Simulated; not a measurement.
Species: the berkelium ion Bk62+. Configuration: [Ar] 3d10 4s2 4p5 (the NIST ground configuration). All-electron calculation, scalar-relativistic Kohn-Sham, BLYP, spin-polarised, spherical densities, finite nucleus; open shells are filled with parallel spins first (spin-orbit coupling, left out, can overturn this in heavy ions); Fermi nuclear charge, rms radius 5.82 fm (estimated from 0.836 A^(1/3) + 0.57 fm). Program: a radial shooting solver on a logarithmic mesh with Libxc functionals.

Unscreened Slater integrals over Kohn-Sham orbitals (eV). They are taken over the spin-up orbitals.

F0(4p,4p): 86.577
F2(4p,4p): 44.706
F0(4p,4s): 88.649
G1(4p,4s): 58.946
F0(4p,3d): 109.28
F2(4p,3d): 32.415
G1(4p,3d): 10.452
G3(4p,3d): 10.682
F0(4s,4s): 91.001
F0(4s,3d): 113.27
G2(4s,3d): 11.422
F0(3d,3d): 194.98
F2(3d,3d): 100.09
F4(3d,3d): 64.577

Derived for the open shells (J is the average intra-shell exchange parameter used in DFT+U). 4p: J = F2/5 = 8.941 eV.

The calculation behind this took 0.19 s (wall time) on one thread (processor not recorded).
